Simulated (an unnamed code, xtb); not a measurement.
C3H7Ga: which of two structures lies lower

Structure I is `C/C=[CH]/[GaH2]`, a singlet and structure II is a singlet given by its coordinates. Both are isolated molecules in the gas phase, relaxed with PBE0-D4/def2-SVP; the shapes shown needn't be the lowest conformers.

I (Å):

```yaml
atoms:
  - { symbol: C, position_ang: [-2.3690, -0.8045, -0.4546] }
  - { symbol: C, position_ang: [-0.8909, -0.8106, -0.2506] }
  - { symbol: C, position_ang: [-0.2391, -0.4376, 0.8673] }
  - { symbol: Ga, position_ang: [1.6992, -0.5092, 0.9593] }
  - { symbol: H, position_ang: [-2.6436, -0.1618, -1.3082] }
  - { symbol: H, position_ang: [-2.9051, -0.4487, 0.4371] }
  - { symbol: H, position_ang: [-2.7340, -1.8157, -0.7025] }
  - { symbol: H, position_ang: [-0.3031, -1.1581, -1.1138] }
  - { symbol: H, position_ang: [-0.8503, -0.0948, 1.7143] }
  - { symbol: H, position_ang: [2.4600, -1.0179, -0.3223] }
  - { symbol: H, position_ang: [2.4887, -0.0811, 2.2494] }
```

II (Å):

```yaml
atoms:
  - { symbol: C, position_ang: [-0.3036, 0.2596, 0.8630] }
  - { symbol: C, position_ang: [-0.9985, -0.9566, 0.2647] }
  - { symbol: C, position_ang: [-0.6787, -1.1528, -1.2181] }
  - { symbol: Ga, position_ang: [-1.3463, 0.3414, -2.4543] }
  - { symbol: H, position_ang: [-0.6066, 1.1934, 0.3565] }
  - { symbol: H, position_ang: [-0.5316, 0.3820, 1.9332] }
  - { symbol: H, position_ang: [0.7912, 0.1797, 0.7626] }
  - { symbol: H, position_ang: [-0.7200, -1.8510, 0.8525] }
  - { symbol: H, position_ang: [-2.0906, -0.8526, 0.4064] }
  - { symbol: H, position_ang: [-1.1294, -2.0926, -1.5958] }
  - { symbol: H, position_ang: [0.4143, -1.2709, -1.3618] }
```

Close contacts (Å): C1–C2 1.52, C2–C3 1.53, C3–Ga4 2.05, C1–H5 1.10, C1–H6 1.10, C1–H7 1.10, C2–H8 1.11, C2–H9 1.11, C3–H10 1.11, C3–H11 1.11.

Energies in hartree; the thermal terms are from PBE0-D4/def2-SVP harmonic frequencies (ideal gas, rigid rotor, one conformer each, 298.15 K, 1 atm) and include the zero-point energy:

|  | I | II |
| --- | --- | --- |
| E, CCSD(T)/def2-SVP | −2041.246229 | −2041.265448 |
| E, MP2/def2-SVP | −2041.186159 | −2041.202644 |
| E, MP2/def2-TZVPP | −2041.668330 | −2041.683517 |
| zero-point energy | 0.083145 | 0.091527 |
| H(298 K) − E | 0.090562 | 0.098409 |
| G(298 K) − E | 0.053016 | 0.061080 |

Q: Correct the CCSD(T) difference for the basis set by the MP2 change, then work out ΔE, ΔE₀, ΔH and ΔG for I → II in kJ/mol (1 Eh = 2625.50 kJ/mol) and the equilibrium ratio [II]/[I].

A: 1. Differences II − I: CCSD(T) −0.019219, MP2 in the small set −0.016485, MP2 in the large set −0.015187 Eh.
2. ΔE = −0.019219 + (−0.015187 − (−0.016485)) = −0.017921 Eh = −47.05 kJ/mol.
3. ΔE₀ = ΔE + ΔZPE = −0.017921 + (+0.008382) Eh = −25.04 kJ/mol.
4. ΔH = ΔE + (+0.007847) Eh = −26.45 kJ/mol.
5. ΔG = ΔE + (+0.008064) Eh = −25.88 kJ/mol, so ΔS = (ΔH − ΔG)/T = −1.9 J/(mol K).
6. kT = 0.9442 mEh, so K = [II]/[I] = exp(−ΔG/kT) = exp(+10.44) ≈ 3.4 × 10^4.

Structure II is favoured at this temperature. An error of 4 kJ/mol in ΔG would change K by a factor of 5. Mirror images and further conformers aren't counted.

Other levels gave ΔE = −113.5 (GFN2-xTB); −9.2 (HF/STO-3G, GFN2-xTB geometries); −40.9 (r2SCAN-D4/def2-SVP, GFN2-xTB geometries); −60.2 (PBE0-D4/def2-SVP); −42.0 (HF/def2-SVP); −43.3 (MP2/def2-SVP); −50.5 (CCSD(T)/def2-SVP) kJ/mol. The correlated steps freeze 12 core orbitals; the filled d shell of Ga is correlated, in a basis made for valence electrons. Programs: unnamed code, xtb 6.7.1.

Wall time of the runs with 11 atoms in the input: unnamed code (12 runs), 0.32 to 81 s each. They ran on 2 threads of Intel Xeon 6975P-C (Granite Rapids). Each time covers all that its run computed. The hosts were shared with other jobs. The unnamed code was a development build.
